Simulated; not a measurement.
Consider the cleavage of the Si–Si bond: `CC[SiH2][SiH2]F` + H–F → `CC[SiH2]F` + `F[SiH3]`.

Gas-phase electronic energies from the program, PBE0-D4/def2-TZVP geometries. CCSD(T)/CBS is the MP2 limit (def2-TZVPP, def2-QZVPP) plus CCSD(T) − MP2 in def2-TZVPP, frozen cores. This one scheme is used for every species. Functionals use def2-TZVPP. One conformer a species, not always the lowest.

```tsv
species	PBE0-D4 energy (Eh)
`CC[SiH2][SiH2]F`	-760.17679
H–F	-100.39410
`CC[SiH2]F`	-469.59853
`F[SiH3]`	-391.02021
```

Problem. Work out ΔE.

Solution. ΔE = (-469.59853) + (-391.02021) − (-760.17679) − (-100.39410) = -0.04785 Eh = -125.6 kJ/mol. CCSD(T)/CBS gives -142.5 kJ/mol.

Largest T1 diagnostic among the species: 0.011.

From PBE to PBE0 (25 % exact exchange), in def2-TZVPP and without D4, ΔE moves by −6.0 kJ/mol. The D4 term adds +8.8 kJ/mol with B3LYP and +5.1 kJ/mol with PBE0; it sums over pairs of atoms, weighted by their polarisabilities, and B3LYP, whose exchange is more repulsive, gets the larger term. In def2-TZVPP, CCSD(T) changes the Hartree–Fock value by +33.7 kJ/mol (the triples alone add +4.6 kJ/mol) and MP2 changes it by +27.8 kJ/mol.

B3LYP here is the variant with VWN-RPA as its local correlation; programs differ in this.

Wall-clock times of runs on species here (2 to 14 atoms): PBE0-D4/def2-TZVPP single point (4 runs), 0.15 to 4.4 s each on 2 to 4 threads; MP2/def2-QZVPP single point, 33 s on 4 threads. They ran on AMD EPYC 7R13 or Arm Neoverse V1 (where recorded). Some hosts were shared, so the times are rough. The program was a development build.
